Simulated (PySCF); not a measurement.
**Exercise with solution: dipole moment from atomic charges**

Al(Cl)3(OH2) (AlCl3H2O), SMILES O.[Cl][Al]([Cl])[Cl] (of its parts, which are bonded in the computed structure), neutral, multiplicity 1. Atoms are numbered in the order given.

```xyz
7

Al     0.0266    -0.0548     0.0000
Cl     0.1679    -2.1548     0.0000
Cl     0.4765     0.9593     1.8149
Cl     0.4765     0.9593    -1.8149
O     -1.8935     0.3685     0.0000
H     -2.1267     0.8910    -0.7878
H     -2.1267     0.8910     0.7878
```

Geometry: B3LYP-D3(BJ)/def2-SVP. The structure was generated by enumeration; whether it is a known compound was not checked.

Charges (e) from PBE/def2-TZVP (PySCF):

```tsv
atom	IAO	Mulliken
Al1	0.902	0.442
Cl2	-0.356	-0.235
Cl3	-0.383	-0.264
Cl4	-0.383	-0.264
O5	-0.591	-0.410
H6	0.405	0.365
H7	0.405	0.365
```

The dipole moment of the full density is 4.91 D.

### Question
What dipole moment does each set of point charges give, and which comes closer to that of the density?

### Answer

μ = Σ q r, and 1 e Å = 4.8032 D.
IAO: Σ q r = (-1.004, 0.487, 0.000) e Å, |μ| = 5.36 D.
Mulliken: Σ q r = (-1.055, 0.475, 0.000) e Å, |μ| = 5.56 D.
IAO comes closer in size. Point charges leave out the atoms' own dipoles (lone pairs, polarised bonds); fits to the potential absorb them, partitions of the density don't.
